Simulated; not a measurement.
ClI, triplet, at a GFN2-xTB geometry (a higher spin typed on purpose: for a closed-shell molecule this is an excited state) (core potentials on I).

Input for the program:
Input:
```yaml
crystal:
  periodic: [false, false, false]
  atoms:
    - {symbol: Cl, position_ang: [-0.00000000, -0.00000000, -2.11796384]}
    - {symbol: I, position_ang: [0.00000000, 0.00000000, 0.67934689]}
basis:
  gaussian:
    orbitals: def2-SVP
hamiltonian:
  xc: b3lyp
magnetization: {spin_polarized: false, initial_magnetization: 2}
```

**Question.** Estimate the total energy that B3LYP/def2-SVP returns for this input.

**Answer.** -757.802610 Ha

**Question.** Estimate the number of basis functions that B3LYP/def2-SVP returns for this input.

**Answer.** 44
